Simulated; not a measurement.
```yaml
crystal:
  periodic: [true, true, true]
  atoms:
    - {symbol: C, position_ang: [-5.199207, 0.823974, -0.236307]}
    - {symbol: N, position_ang: [-3.822157, 0.318451, -0.203342]}
    - {symbol: C, position_ang: [-2.779168, 1.165888, 0.072193]}
    - {symbol: C, position_ang: [-1.471586, 0.734916, 0.060341]}
    - {symbol: C, position_ang: [-1.141411, -0.627760, -0.243719]}
    - {symbol: C, position_ang: [0.181265, -1.156690, -0.266408]}
    - {symbol: C, position_ang: [1.351754, -0.451458, -0.007240]}
    - {symbol: C, position_ang: [2.637559, -1.025093, -0.029860]}
    - {symbol: C, position_ang: [3.828646, -0.340557, 0.224209]}
    - {symbol: S, position_ang: [3.936479, 1.367525, 0.601168]}
    - {symbol: C, position_ang: [5.671348, 1.410386, 0.772286]}
    - {symbol: C, position_ang: [6.336870, 0.243296, 0.580859]}
    - {symbol: S, position_ang: [5.374847, -1.155278, 0.190553]}
    - {symbol: C, position_ang: [-2.262614, -1.473218, -0.531414]}
    - {symbol: C, position_ang: [-3.552853, -0.991161, -0.506433]}
    - {symbol: H, position_ang: [-5.441824, 1.227756, -1.240480]}
    - {symbol: H, position_ang: [-5.900232, 0.004237, 0.003565]}
    - {symbol: H, position_ang: [-5.319459, 1.624866, 0.515940]}
    - {symbol: H, position_ang: [-3.051923, 2.204851, 0.304951]}
    - {symbol: H, position_ang: [-0.690570, 1.469179, 0.298839]}
    - {symbol: H, position_ang: [0.273395, -2.228274, -0.509150]}
    - {symbol: H, position_ang: [1.281004, 0.624601, 0.234169]}
    - {symbol: H, position_ang: [2.724128, -2.099301, -0.262370]}
    - {symbol: H, position_ang: [6.136778, 2.374363, 1.022209]}
    - {symbol: H, position_ang: [7.426254, 0.114935, 0.652361]}
    - {symbol: H, position_ang: [-2.104340, -2.533789, -0.773793]}
    - {symbol: H, position_ang: [-4.422961, -1.626644, -0.723139]}
basis:
  gaussian: {orbitals: aug-cc-pVDZ, fitting: {mean_field: cc-pVTZ-jkfit}}
total_charge: 1
hamiltonian: {xc: {name: rPW86-PBE}}
scf: {lower_state_search: off}
output: {forces: true}
```

```sh
$ dft run in.yaml --threads 4 --pin off --events-out ev --progress --plain --max-ram 9574MiB
```

Output, abridged:

```
Error: YAML parse error: error: line 2 column 3: crystal: missing field `lattice` (a structure is typed as `lattice` and `atoms`, a molecule's as `atoms` in Å alone, or read from a run's directory, `checkpoint`)
 --> <input>:2:3
1 | crystal:
2 |   periodic: [true, true, true]
3 |   atoms:
4 |     - {symbol: C, position_ang: [-5.199207, 0.823974, -0.236307]}
```

In this input the species is marked periodic without a cell. The program refused the input.

Time and hardware: the run behind this (27 atoms in its input) lasted 0.05 s of wall time on 4 threads of Intel Xeon at 2.7 GHz. The host was shared with other jobs. The program was a development build.
